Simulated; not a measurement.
A set of 12 reactions (ligand exchange), with CCSD(T)/CBS values in kJ/mol:

```csv
reaction,ΔE
`C[O][Ga]([SH])[O][SiH3]` + `[OH][Al]([OH])[O][SiH3]` → `[OH][Al]([O][SiH3])[O][SiH3]` + `C[O][Ga]([OH])[SH]`,-8.2
`[NH2][Zn][NH2]` + H₂S → `[NH2][Zn][SH]` + NH₃,-83.5
`[Cl][SnH3]` + `C[SiH2]N` → `C[SiH2][NH][SnH3]` + HCl,81.7
`O[SiH](F)[SiH2]F` + H–F → `F[SiH2][SiH](F)F` + H₂O,-37.2
`[SiH3][Si]1([SiH3])BC1` + `CC(C)S` → `CC(C)S[SiH3]` + `[SiH3][SiH]1BC1`,-39.4
`N[Si]O` + `CC(C)(C)O` → `CC(C)(C)O[Si]O` + NH₃,-44.6
`[Cl][SnH3]` + `OCF` → `FC[O][SnH3]` + HCl,65.4
`O[SiH](O)N[SiH2]F` + H–F → `O[SiH](F)N[SiH2]F` + H₂O,-42.7
`[NH2][Mg][Br]` + H₂S → `[NH2][Mg][SH]` + HBr,76.8
`O=C(O)[CH2][GeH3]` + `BS` → `B[S][GeH3]` + `CC(=O)O`,-50.5
`BrBBr` + CH₃NH₂ → `CNBBr` + HBr,-70.8
`F/C=[C](/F)[GaH2]` + `BN` → `B[NH][GaH2]` + `F/C=C/F`,-37.6
```

Isolated molecules relaxed with PBE0-D4/def2-TZVP; ΔE leaves out vibrations. CCSD(T)/CBS adds triple-zeta CCSD(T) − MP2 to the extrapolated MP2 energy (def2 sets, frozen cores). This one scheme is used for every species. Double bonds are as drawn, so ΔE can hold a change between cis and trans. Functionals use def2-TZVPP. B3LYP here is the variant with VWN-RPA as its local correlation; programs differ in this. def2 core potentials past Kr. For Br, Ga, Ge, Mg, Sn outer-core shells are correlated without core-valence functions, which leaves a few kJ/mol of doubt a bond. Scalar relativity is left out up to krypton. Each species was taken in one conformer, which may not be the lowest.

(1) Give the mean, mean absolute and largest difference (level minus CCSD(T)/CBS, kJ/mol) for: PBE-D4, r2SCAN-D4, PBE0-D4, B3LYP-D4, PBE, r2SCAN, PBE0, B3LYP, HF/def2-TZVPP, SCS-MP2/def2-TZVPP, HF/def2-QZVPP, SCS-MP2/def2-QZVPP, HF/CBS(def2), CCSD/CBS(def2). (An estimate is asked.)

The largest T1 diagnostic in the set is 0.015, for `[NH2][Zn][NH2]` (customary mark 0.02).

CCSD(T)/CBS is a level of theory with its own doubt, and the functionals carry their triple-zeta basis error, so these figures describe this set and don't rank the functionals.

Answers

(1) Computed: 
```tsv
level	mean	mean absolute	largest
PBE-D4	2.4	4.2	10.2
r2SCAN-D4	1.3	2.8	10.1
PBE0-D4	2.3	4.3	9.1
B3LYP-D4	0.4	2.6	7.2
PBE	3.2	5.4	13.6
r2SCAN	1.6	3.4	12.1
PBE0	3.1	5.2	15.1
B3LYP	1.6	5.3	18.2
HF/def2-TZVPP	0.9	10.5	24.6
SCS-MP2/def2-TZVPP	-0.5	1.9	6.8
HF/def2-QZVPP	0.3	10.8	24.6
SCS-MP2/def2-QZVPP	-0.6	1.8	-5.2
HF/CBS(def2)	0.2	10.9	24.7
CCSD/CBS(def2)	0.2	1.6	3.3
```

Wall times of runs on species here (2 to 17 atoms): PBE-D4/def2-TZVPP single point (41 runs), 0.2 to 15 s each on 2 to 8 threads, plus one NVIDIA H100 GPU for 5 of the runs; B3LYP-D4/def2-TZVPP single point (41 runs), 0.25 to 13 s each on 2 to 8 threads, plus one NVIDIA H100 GPU for 5 of the runs; MP2/def2-QZVPP single point (29 runs), 3.3 to 50 s each on 2 to 8 threads, plus one NVIDIA H100 GPU for 6 of the runs; PBE0-D4/def2-TZVP vibrational analysis (30 runs), 0.8 s to 2.8 min each on 2 to 8 threads. They ran on various AMD EPYC, Arm Neoverse and Intel Xeon processors (where recorded). Some hosts and some GPUs were shared, and the program was a development build.
